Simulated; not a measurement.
All-electron atom: the lead ion Pb20+ in [Kr] 4d10 4f14 5s2 (the NIST ground configuration).

All-electron calculation, Dirac Kohn-Sham, OLYP, spin-unpolarised, spherical densities, finite nucleus; Fermi nuclear charge, rms radius 5.5012 fm. Program: a radial shooting solver on a logarithmic mesh with Libxc functionals.

Energy parts (eV):
total: -565427.34
kinetic: 657945.65
electron-nucleus: -1400848.50
Hartree: 187816.01
exchange-correlation: -10340.50

Orbitals (lengths in bohr, moments of r in powers of bohr):
orbital  occ.  eigenvalue (eV)       <r^4>
1s1/2       2        -88396.69   3.541e-07
2s1/2       2        -16198.05  0.00005066
2p1/2       2        -15584.02  0.00002983
2p3/2       4        -13393.95  0.00004810
3s1/2       2        -4241.653    0.001824
3p1/2       2        -3962.987    0.001577
3p3/2       4        -3473.292    0.002240
3d3/2       4        -3013.514    0.001464
3d5/2       6        -2908.971    0.001625
4s1/2       2        -1311.892     0.03912
4p1/2       2        -1190.591     0.04093
4p3/2       4        -1069.180     0.05651
4d3/2       4        -870.6167     0.06288
4d5/2       6        -847.6098     0.06890
4f5/2       6        -588.8928     0.08464
4f7/2       8        -583.4597     0.08826
5s1/2       2        -558.7055      0.6149

The highest occupied level is 5s1/2 at -558.71 eV. The electron density at the nucleus is 2.738e+06 e/bohr^3. The density falls to 0.001 e/bohr^3 at r = 1.62 bohr. Summed over all electrons, <r^2> = 8.571 bohr^2, which gives a Langevin (diamagnetic) susceptibility term of -6.79 x 10^-6 cm^3/mol.

The calculation behind this took 0.17 s of wall time on one thread (processor not recorded).
